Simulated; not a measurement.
Input:
A basis named .json is the Basis Set Exchange file of that set.

Input:
```yaml
crystal:
  periodic: [false, false, false]
  atoms:
    - {symbol: Cl, position_ang: [-0.00000000, -0.00000000, -2.25495647]}
    - {symbol: I, position_ang: [0.00000000, 0.00000000, 0.72328792]}
basis:
  gaussian:
    orbitals: def2-QZVPP.json
hamiltonian:
  xc: pbe
total_charge: -1
magnetization: {spin_polarized: true, initial_magnetization: 1}
correlation: {method: rpa, electrons: outside_noble_gas}
```

Q: Predict the final energy.

A: -756.88046 Eh (RPA@PBE/def2-QZVPP). The basis has 152 functions.
